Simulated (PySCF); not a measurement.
Atomic charges by several schemes

Nb(NMe)F3, CH₃F₃NNb (singlet state).
Geometry (PBE0-D3(BJ)/def2-SVP, Å), atoms numbered from 1 in this order:
```
atom  x, y, z in Å
Nb1    0.0514    0.0107   -1.5407
N2    -0.0084   -0.0037    0.1887
C3    -0.0555   -0.0113    1.6058
H4     0.3105    0.9445    2.0171
H5    -1.0879   -0.1631    1.9642
H6     0.5700   -0.8218    2.0165
F7     1.8594    0.0219   -2.0227
F8    -0.8282    1.5650   -2.0999
F9    -0.8112   -1.5423   -2.1290
```

Density: PBE0/pcSseg-1 (def2-TZVP on Nb) (PySCF); schemes: Mulliken and ESP-fitted. Isolated species at its PBE0-D3(BJ)/def2-SVP geometry, gas phase. Atoms past krypton carry effective core potentials; spin–orbit coupling is left out.

**Question.** What partial charge does each atom carry?

**Answer.** In e:

```csv
atom,environment,Mulliken,ESP-fitted
Nb1,niobium bonded to 3 F and N,+1.636,+1.649
N2,nitrogen bonded to C and Nb,-0.658,-0.570
C3,carbon bonded to N and 3 H,-0.085,-0.246
H4,hydrogen on C3,+0.135,+0.143
H5,hydrogen on C3,+0.135,+0.144
H6,hydrogen on C3,+0.135,+0.144
F7,fluorine bonded to Nb,-0.432,-0.421
F8,fluorine bonded to Nb,-0.433,-0.422
F9,fluorine bonded to Nb,-0.433,-0.422
```

Mean size of the charges over all atoms: ESP-fitted 0.462 e, Mulliken 0.454 e. Each set sums to the total charge, 0, to within 0.001 e. The ESP scheme is a least-squares fit of atom-centred charges to the potential on four shells outside the van der Waals surface, with the total charge fixed. The Mulliken scheme gives each basis function's population to the atom it is centred on and halves the overlap population of two atoms between them.

Lowest charge. All schemes agree: Mulliken N2 (-0.658); ESP-fitted N2 (-0.570).

Highest charge. All schemes agree: Mulliken Nb1 (+1.636); ESP-fitted Nb1 (+1.649).

**Question.** How many electrons does the ESP-fitted scheme count on F9?

**Answer.** Z − q = 9 − (-0.422) = 9.422.

**Question.** Sum the charges by element, for elements with more than one atom.

**Answer.** 
| element | atoms | Mulliken | ESP-fitted |
| --- | --- | --- | --- |
| H | 3 | +0.405 | +0.432 |
| F | 3 | -1.298 | -1.265 |

Time and hardware: the PBE0/pcSseg-1 Nb:def2-TZVP NMR shielding run behind this (9 atoms in its input) took 12 s on one thread (processor not recorded).
